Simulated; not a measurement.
Gas-phase electronic energies from the program, PBE0-D4/def2-TZVP geometries. CCSD(T)/CBS is the MP2 limit (def2-TZVPP, def2-QZVPP) plus CCSD(T) − MP2 in def2-TZVPP, frozen cores. This one scheme is used for every species. Functionals use def2-TZVPP. B3LYP here is the variant with VWN-RPA as its local correlation; programs differ in this. Triplets are unrestricted, without spin–orbit coupling. Each species was taken in one conformer, which may not be the lowest.

Reaction (formal loss of a carbene): `C[SiH2]CF` → `FC[SiH3]` + `[CH2]` (triplet)

`C[SiH2]CF`:

Cartesian coordinates in Å:
```
C -1.125 1.112 0.016
Si 0.590 0.413 0.247
C 0.615 -1.438 -0.161
F 0.158 -1.649 -1.462
H -1.139 2.188 0.204
H -1.836 0.639 0.697
H -1.467 0.940 -1.007
H 1.567 1.110 -0.632
H 1.046 0.545 1.661
H -0.033 -2.004 0.519
H 1.623 -1.857 -0.083
```

`FC[SiH3]`:

Cartesian coordinates in Å:
```
F 1.595 0.274 -1.061
C 0.910 0.311 0.148
Si -0.874 -0.287 -0.085
H 0.936 1.339 0.525
H 1.447 -0.320 0.865
H -1.551 -0.225 1.239
H -0.881 -1.685 -0.583
H -1.582 0.592 -1.049
```

`[CH2]` (triplet):

```xyz
3

C     0.017    0.189   -0.201
H    -0.989   -0.174   -0.058
H     0.972   -0.014    0.259
```

CCSD(T)/CBS gives +114.8 kcal/mol.

**Question.** Another level gave +78.6 kcal/mol. Which?
A. B3LYP-D4/def2-TZVPP
B. CCSD(T)/def2-TZVPP
C. ωB97X-V/def2-TZVPP
D. HF/def2-TZVPP

**Answer.** D. HF/def2-TZVPP 78.6, ωB97X-V 117.0, CCSD(T)/def2-TZVPP 111.7, B3LYP-D4 112.8 kcal/mol.

Largest T1 diagnostic among the species: 0.011.

Leaving LDA and LC-ωPBE aside and taking each functional with its dispersion term where it has one, the values, not all of them listed here, spread over 8.0 kcal/mol, from r2SCAN0-D4 to ωB97X-V. LDA lies +17.0 kcal/mol from PBE without D4. From r2SCAN to r2SCAN0 (25 % exact exchange), in def2-TZVPP and without D4, ΔE moves by −1.1 kcal/mol.

CCSD(T)/CBS has its own doubt, a few kJ/mol and more with outer-core shells, so smaller differences from it don't rank the levels.

Wall times of runs on species here (3 to 11 atoms): PBE0-D4/def2-TZVPP single point (3 runs), 0.5 to 3.8 s each; B3LYP-D4/def2-TZVPP single point (3 runs), 0.66 to 6.5 s each; wB97X-V/def2-TZVPP single point (3 runs), 0.96 to 12 s each; CCSD(T)/def2-QZVPP single point, 5.5 s; CCSD(T)/def2-TZVPP single point (3 runs), 1 s to 8.8 min each; PBE0-D4/def2-TZVP vibrational analysis (3 runs), 1.9 s to 3.1 min each. They ran on 2 threads of various AMD EPYC and Arm Neoverse processors. The hosts were shared, and the program was a development build.
